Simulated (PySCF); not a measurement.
Intended: ClSn, doublet, geometry from GFN2-xTB (such geometries of metal compounds can be far from the true shape) (core potentials on Sn), M06/def2-TZVP in PySCF.

Input for PySCF:
```python
from pyscf import gto, scf, dft

mol = gto.Mole()
mol.atom = '''
Sn   -0.00000000   -0.00000000   -0.60000371
CI    0.00000000    0.00000000    1.76471678
'''
mol.basis = 'def2-tzvp'
mol.ecp = {'Sn': 'def2-tzvp'}
mol.spin = 1
mol.verbose = 4
mol.build()

mf = dft.UKS(mol)
mf.xc = 'm06'
mf.kernel()
```

What the program printed (banner, timings and long lists left out):

```
Traceback (most recent call last):
  File "input.py", line 12, in <module>
  File "site-packages/pyscf/gto/mole.py", line 2558, in build
  File "site-packages/pyscf/gto/mole.py", line 394, in format_atom
  File "site-packages/pyscf/gto/mole.py", line 394, in <listcomp>
  File "site-packages/pyscf/gto/mole.py", line 373, in str2atm
  File "site-packages/pyscf/data/elements.py", line 1218, in _atom_symbol
RuntimeError: Unsupported atom symbol CI
```

Question: Diagnose this run.

Answer: The element symbol of atom 2 was typed as CI. The program stops before any SCF cycle: `RuntimeError: Unsupported atom symbol CI`. Mend: type Cl.
```diff
-CI    0.00000000    0.00000000    1.76471678
+    Cl    0.00000000    0.00000000    1.76471678
 '''
```
The mended run converges to -674.60795 Eh.
